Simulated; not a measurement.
Results of a calculation; reference values are marked as such.
Removal energies from the bohrium ion Bh7+, [Rn] 5f14, by Delta-SCF beside the eigenvalue of the level emptied. Level of theory: scalar-relativistic Kohn-Sham, r2SCAN, spin-polarised, spherical densities, finite nucleus; meta-GGA in the generalised Kohn-Sham scheme; Fermi nuclear charge, rms radius of each element as measured or else 0.836 A^(1/3) + 0.57 fm (a radial shooting solver on a logarithmic mesh with Libxc functionals). Open shells are filled with parallel spins first.

| removed from | final configuration | Delta-SCF (eV) | -eigenvalue (eV) |
|---|---|---|---|
| 5f | [Rn] 5f13 | 134.74 | 123.48 |
| 6p | [Hg] 5f14 6p5 | 136.30 | 128.33 |
| 6s | [Xe] 4f14 5d10 5f14 6s1 6p6 | 194.42 | 185.21 |
| 5d | [Xe] 4f14 5d9 5f14 6s2 6p6 | 308.82 | 296.57 |

Timing: 5 timed runs behind this needed 0.23 s of wall time each, on one thread (processor not recorded).
